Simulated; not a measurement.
Consider the substitution at a C–O bond: `CC(=O)OC(C)(C)C` + `CC(C)CO` → `CC(C)COC(C)(C)C` + acetic acid.

Isolated molecules relaxed with PBE0-D4/def2-TZVP; ΔE leaves out vibrations. CCSD(T)/CBS adds triple-zeta CCSD(T) − MP2 to the extrapolated MP2 energy (def2 sets, frozen cores). One conformer a species, not always the lowest.

`CC(=O)OC(C)(C)C`:

Z-matrix (Å, degrees):
```
C
C 1 1.501
H 1 1.087 2 109.5
H 1 1.091 2 110.0 3 -121.2
H 1 1.092 2 109.8 3 120.9
O 2 1.336 1 110.2 3 179.0
O 2 1.203 1 124.4 3 -1.0
C 6 1.458 2 121.5 1 179.8
C 8 1.519 6 110.2 2 -62.1
C 8 1.519 6 110.2 2 62.2
C 8 1.518 6 102.9 2 -179.9
H 9 1.092 8 110.3 6 -53.8
H 9 1.092 8 109.2 6 -172.4
H 9 1.088 8 111.4 6 67.5
H 10 1.092 8 110.3 6 53.8
H 10 1.092 8 109.2 6 172.4
H 10 1.088 8 111.4 6 -67.4
H 11 1.092 8 110.0 6 -180.0
H 11 1.092 8 110.6 6 -60.1
H 11 1.092 8 110.6 6 60.1
```

`CC(C)CO`:

Cartesian coordinates in Å:
```
C -0.543 -0.793 -1.048
C 0.018 -0.333 0.289
C 1.536 -0.438 0.312
C -0.402 1.095 0.610
O -1.797 1.272 0.722
H -1.636 -0.787 -1.057
H -0.229 -1.814 -1.276
H -0.189 -0.149 -1.861
H -0.393 -0.975 1.077
H 1.943 -0.127 1.278
H 1.983 0.198 -0.458
H 1.863 -1.463 0.125
H 0.012 1.389 1.578
H 0.022 1.776 -0.145
H -2.189 1.148 -0.146
```

`CC(C)COC(C)(C)C`:

```xyz
27

C    -1.317   -2.224    0.613
C    -1.664   -1.175   -0.430
C    -2.112   -1.814   -1.736
C    -0.493   -0.245   -0.687
O    -0.192    0.442    0.500
C     1.019    1.196    0.545
C     1.090    2.199   -0.600
C     0.944    1.925    1.875
C     2.230    0.269    0.527
H    -0.510   -2.871    0.254
H    -0.988   -1.757    1.542
H    -2.179   -2.860    0.833
H    -2.483   -0.556   -0.043
H    -2.974   -2.466   -1.576
H    -1.313   -2.426   -2.165
H    -2.394   -1.062   -2.478
H    -0.753    0.458   -1.490
H     0.365   -0.840   -1.036
H     1.194    1.704   -1.568
H     1.953    2.855   -0.470
H     0.189    2.817   -0.621
H     1.839    2.529    2.038
H     0.070    2.580    1.897
H     0.854    1.207    2.692
H     2.150   -0.470    1.327
H     2.327   -0.259   -0.424
H     3.147    0.843    0.678
```

`CC(=O)O`:

Z-matrix (Å, degrees):
```
C
C 1 1.495
H 1 1.092 2 109.8
H 1 1.092 2 109.8 3 117.7
H 1 1.087 2 109.6 3 -121.2
O 2 1.200 1 126.0 3 121.1
O 2 1.346 1 111.6 3 -58.9
H 7 0.968 2 106.4 1 180.0
```

| species | CCSD(T)/CBS(def2) energy (Eh) |
| --- | --- |
| `CC(=O)OC(C)(C)C` | -385.91490 |
| `CC(C)CO` | -233.40690 |
| `CC(C)COC(C)(C)C` | -390.44868 |
| `CC(=O)O` | -228.87529 |

Work out ΔE.

ΔE = (-390.44868) + (-228.87529) − (-385.91490) − (-233.40690) = -0.00217 Eh = -5.7 kJ/mol.

Largest T1 diagnostic among the species: 0.015.

Wall times of runs on species here (8 to 27 atoms): PBE0-D4/def2-TZVP relaxation (4 runs), 13 to 27 s each on 2 to 4 threads, plus one NVIDIA H100 GPU for 2 of the runs; PBE0-D4/def2-TZVP vibrational analysis, 43 s on 2 threads. They ran on AMD EPYC 7R13 or Intel Xeon Platinum 8488C (where recorded). Some hosts and some GPUs were shared, and the program was a development build.
